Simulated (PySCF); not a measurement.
Cost against size for one kind of job: GIAO PBE0/pcSseg-1 NMR shielding, non-relativistic, gas phase in PySCF; work: shieldings, charges and field gradients. Hardware: one thread, Arm Neoverse N1 (aarch64), no GPU, shared host. Times come from a shared host and carry two figures at best. Peak memory is the resident size of the whole Python process, interpreter and libraries included.

```csv
species (SMILES),atoms,electrons,basis functions,SCF cycles,wall time,peak memory
C#CBCOC,13,44,137,14,22 s,0.64 GiB
[BH2][GeH]([BH2])[C](F)(F)F,12,80,168,11,38 s,0.82 GiB
C[CH2][Ge@@H]([CH3])[CH2]F,17,76,181,11,51 s,0.96 GiB
CC#CCC#[N+][BH2-]Br,15,84,195,13,61 s,0.80 GiB
FC(F)(F)[SiH2]N([SiH3])[SiH3],16,90,197,13,60 s,0.88 GiB
[F][GeH2][C](Cl)(Cl)CCCl,14,116,211,12,85 s,0.88 GiB
CC(C)[Si@@H](C)[GeH2][NH2],22,92,225,12,96 s,0.96 GiB
C[C@]([SiH3])([GeH3])CCN,22,92,225,11,?,?
CC(C)C[SiH2][GeH2][NH2],22,92,225,12,98 s,0.95 GiB
C[SiH2][GeH2][CH2]CCN,22,92,225,11,88 s,0.96 GiB
F[C](F)(F)[GeH2][SiH2][SiH2][SiH3],17,116,226,11,?,?
```

Estimate the withheld figures.

`C[C@]([SiH3])([GeH3])CCN`: 94 s, 1.1 GiB; `F[C](F)(F)[GeH2][SiH2][SiH2][SiH3]`: 82 s, 1.0 GiB.
